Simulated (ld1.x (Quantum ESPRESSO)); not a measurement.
# How hard is this actinium TM potential?

Ac (Z = 89), norm-conserving Troullier–Martins (Kleinman–Bylander form), made with ld1.x (Quantum ESPRESSO) 7.5 (PBEsol, scalar-relativistic). Core [Xe] 4f14 5d10 6s2, reference 5f0 6p6 6d1 7s1.75 7p0.25. Waves: 7s (bound): rc 2.75 bohr; 6p (bound): rc 2.20 bohr; 5f (bound, empty): rc 1.95 bohr; 6d (bound): rc 3.90 bohr. Local part: the d channel. Core correction: none.

Occupied shells without a wave of their own: 7p. They enter only through the test configuration that unscreens the potential.

The pseudo-atom Hamiltonian at the reference potential is diagonalised in spherical Bessel functions j_l(qr) that vanish at 20 bohr, with q² up to the cutoff. All-electron valence levels (Ry): 7s -0.3070, 6p -1.5047, 7p -0.0979, 5f -0.0226, 6d -0.1851.

How do the lowest levels (Ry) of each channel move with the cutoff, and are there ghosts?

| cutoff (Ry) | s #1 | s #2 | s #3 | p #1 | p #2 | f #1 | f #2 | d #1 | d #2 | Σ f·Δε (mRy) |
| --- | --- | --- | --- | --- | --- | --- | --- | --- | --- | --- |
| 8 | -0.5163 | -0.2966 | -0.0069 | -1.4559 | -0.0984 | 0.0798 | 0.1815 | -0.1844 | 0.0373 | 312.2 |
| 10 | -0.5383 | -0.3044 | -0.0075 | -1.4596 | -0.0985 | 0.0798 | 0.1812 | -0.1851 | 0.0372 | 276.0 |
| 12 | -0.5406 | -0.3055 | -0.0076 | -1.4712 | -0.0988 | 0.0798 | 0.1810 | -0.1851 | 0.0372 | 204.0 |
| 18 | -0.5411 | -0.3056 | -0.0076 | -1.4993 | -0.1001 | 0.0797 | 0.1799 | -0.1851 | 0.0372 | 35.4 |
| 21 | -0.5412 | -0.3056 | -0.0077 | -1.5022 | -0.1003 | 0.0796 | 0.1790 | -0.1851 | 0.0372 | 17.6 |
| 25 | -0.5419 | -0.3060 | -0.0077 | -1.5027 | -0.1003 | 0.0794 | 0.1764 | -0.1851 | 0.0372 | 14.3 |
| 30 | -0.5432 | -0.3065 | -0.0077 | -1.5031 | -0.1003 | 0.0789 | 0.1689 | -0.1851 | 0.0372 | 10.6 |
| 35 | -0.5434 | -0.3066 | -0.0077 | -1.5040 | -0.1004 | 0.0772 | 0.1403 | -0.1851 | 0.0372 | 4.9 |
| 45 | -0.5439 | -0.3068 | -0.0078 | -1.5047 | -0.1004 | 0.0306 | 0.0850 | -0.1851 | 0.0372 | 0.7 |
| 50 | -0.5441 | -0.3069 | -0.0078 | -1.5047 | -0.1004 | 0.0064 | 0.0835 | -0.1851 | 0.0372 | 0.5 |
| 55 | -0.5441 | -0.3069 | -0.0078 | -1.5047 | -0.1004 | -0.0083 | 0.0830 | -0.1851 | 0.0372 | 0.5 |
| 400 | -0.5442 | -0.3070 | -0.0078 | -1.5048 | -0.1004 | -0.0225 | 0.0826 | -0.1851 | 0.0372 | 0.0 |

Result: ghost state, extra bound levels that the all-electron valence spectrum of the same l lacks: s at -7.4 eV (a true bound ghost makes a file unfit for plane-wave use); 10 mRy is reached at 35 Ry and 1 mRy at 45 Ry.

The cutoffs count occupied waves only; the empty 5f level needs 60 Ry at the loose tolerance. 1 of 7 tests not solved or not reliable.

The run behind this took 5.5 s of wall time on one thread (processor not recorded).
